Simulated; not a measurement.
Am, 95 electrons, occupied as [Rn] 5f7 6d0.5 7s1.5 (fractional occupations, a model configuration).

All-electron calculation, non-relativistic Kohn-Sham, PBE, spin-polarised, spherical densities, point nucleus; open shells are filled with parallel spins first (spin-orbit coupling, left out, can overturn this in heavy ions); relativity is left out, which matters for an element this heavy. Program: a radial shooting solver on a logarithmic mesh with Libxc functionals.

Energy parts (eV):
total: -753764.25
kinetic: 753617.31
electron-nucleus: -1788568.96
Hartree: 293685.84
exchange-correlation: -12498.44

Orbitals (lengths in bohr, moments of r in powers of bohr; <r^-3> diverges for s and p1/2):
| orbital | occ. | eigenvalue (eV) | <r> | <r^-3> | <r^4> |
|---|---|---|---|---|---|
| 1s up | 1 | -107378.8 | 0.01591 | - | 2.880e-07 |
| 1s down | 1 | -107378.8 | 0.01591 | - | 2.880e-07 |
| 2s up | 1 | -18740.34 | 0.06652 | - | 0.00004483 |
| 2s down | 1 | -18740.26 | 0.06652 | - | 0.00004482 |
| 2p up | 3 | -18151.31 | 0.05607 | 31110 | 0.00002773 |
| 2p down | 3 | -18151.27 | 0.05607 | 31110 | 0.00002773 |
| 3s up | 1 | -4767.730 | 0.1652 | - | 0.001428 |
| 3s down | 1 | -4766.660 | 0.1652 | - | 0.001427 |
| 3p up | 3 | -4477.577 | 0.1565 | 7090 | 0.001234 |
| 3p down | 3 | -4476.596 | 0.1565 | 7091 | 0.001234 |
| 3d up | 5 | -3935.473 | 0.1355 | 1295 | 0.0007822 |
| 3d down | 5 | -3934.754 | 0.1354 | 1295 | 0.0007820 |
| 4s up | 1 | -1217.996 | 0.3506 | - | 0.02698 |
| 4s down | 1 | -1217.602 | 0.3505 | - | 0.02695 |
| 4p up | 3 | -1082.556 | 0.3494 | 1859 | 0.02756 |
| 4p down | 3 | -1082.133 | 0.3493 | 1858 | 0.02752 |
| 4d up | 5 | -829.6525 | 0.3443 | 313.0 | 0.02817 |
| 4d down | 5 | -829.1353 | 0.3443 | 312.9 | 0.02811 |
| 4f up | 7 | -478.1165 | 0.3287 | 82.00 | 0.02751 |
| 4f down | 7 | -477.2868 | 0.3286 | 81.99 | 0.02740 |
| 5s up | 1 | -263.4796 | 0.7188 | - | 0.4641 |
| 5s down | 1 | -259.7866 | 0.7167 | - | 0.4590 |
| 5p up | 3 | -210.1074 | 0.7476 | 451.8 | 0.5579 |
| 5p down | 3 | -206.2222 | 0.7452 | 456.6 | 0.5516 |
| 5d up | 5 | -116.3550 | 0.8261 | 63.68 | 0.8985 |
| 5d down | 5 | -112.1010 | 0.8234 | 64.48 | 0.8924 |
| 6s up | 1 | -35.9662 | 1.624 | - | 12.64 |
| 6s down | 1 | -32.9268 | 1.655 | - | 13.76 |
| 6p up | 3 | -21.4059 | 1.841 | 67.57 | 22.29 |
| 6p down | 3 | -18.9561 | 1.891 | 61.85 | 25.23 |
| 5f up | 7 | -9.8111 | 1.194 | 8.573 | 6.511 |
| 5f down | 0 | -5.6385 | 1.244 | 8.276 | 9.258 |
| 7s up | 1 | -3.1385 | 4.844 | - | 1095 |
| 7s down | 0.5 | -2.5511 | 5.076 | - | 1363 |
| 6d up | 0.5 | -2.4554 | 3.235 | 3.480 | 348.8 |
| 6d down | 0 | -1.4410 | 3.655 | 2.609 | 646.4 |

The highest occupied level is 6d up at -2.455 eV. The configuration is held as typed, so some empty levels lie below it. Virial ratio -V/T = 2.00019. Summed over all electrons, <r^2> = 106.7 bohr^2, which gives a Langevin (diamagnetic) susceptibility term of -84.5 x 10^-6 cm^3/mol. The electron density at the nucleus is 6.195e+05 e/bohr^3.

Run time: the calculation behind this took 0.4 s of wall time on one thread (processor not recorded).
